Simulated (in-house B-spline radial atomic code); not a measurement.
Cf⁵³⁺: [Kr] 4d9

Method: Dirac-Hartree-Fock, average of configuration, Fermi nucleus of rms radius 5.84348 fm. Calculated with a B-spline radial code for spherical atoms.

Effective charges: Z_r = [3n² - l(l+1)]/(2<r>) from the radius, Z_e = n√(-2ε) from the energy, and Slater's rules. Values are occupation-weighted means over j. An effective charge above Z reflects the relativistic contraction of the inner shells.

```
shell  electrons   ε (eV)  <r> (bohr)     Z_r     Z_e  Slater
   1s          2  -138680      0.0124  120.96  100.96   97.70
   2s          2   -28931     0.05114  117.32   92.23   93.85
   2p          6   -24513     0.04842  103.27   84.89   93.85
   3s          2  -9494.3      0.1325  101.91   79.25   86.75
   3p          6  -8240.6      0.1366   91.54   73.83   86.75
   3d         10  -7048.5      0.1261   83.25   68.28   76.85
   4s          2  -4228.7      0.2719   88.27   70.52   70.25
   4p          6  -3770.1      0.2865   80.29   66.59   70.25
   4d          9  -3299.9       0.289   72.67   62.29   59.20
```

The least bound orbital is 4d5/2 at -3269 eV, while the most diffuse is 4p3/2 (<r> = 0.296 bohr against 0.2922 bohr): energy order and size order differ.

Spin-orbit splittings of the orbital energies (j = l + 1/2 above j = l - 1/2 when positive): 2p 5272 eV, 3p 1271 eV, 3d 246.6 eV, 4p 405 eV, 4d 78.22 eV.

For the 1s electron the small component carries 14.8 % of the norm, the zero-frequency Breit interaction raises the level by 638.9 eV, self-energy by 455.3 eV, and vacuum polarisation lowers it by 125.2 eV.

The density falls to 0.001 bohr⁻³ at 0.8279 bohr; Σ<r²> = 1.9689 bohr² gives, by the non-relativistic formula and without the paramagnetism of open shells, a Langevin diamagnetic susceptibility of -1.559×10⁻⁶ cm³/mol.

Time and hardware: a run of the calculation behind this needed 0.54 s (wall time) on one thread (processor not recorded).
